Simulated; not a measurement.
The gradient vanishes at this geometry of [BClH]+ (point group C∞v).

```xyz
3

B     -0.1386    -0.0075    -0.0033
Cl     1.4574     0.0785     0.0359
H     -1.3187    -0.0709    -0.0325
```
Charge +1, spin multiplicity 1.

### Question
Is this stationary point a minimum or a saddle point for PBE/def2-TZVP, unrestricted? Give the evidence from the Hessian.

### Answer
Minimum. Vibrational wavenumbers (cm⁻¹): 687, 687, 1115, 2786. No other multiplicity that converged ends lower. At this point <S²> = 0.00.
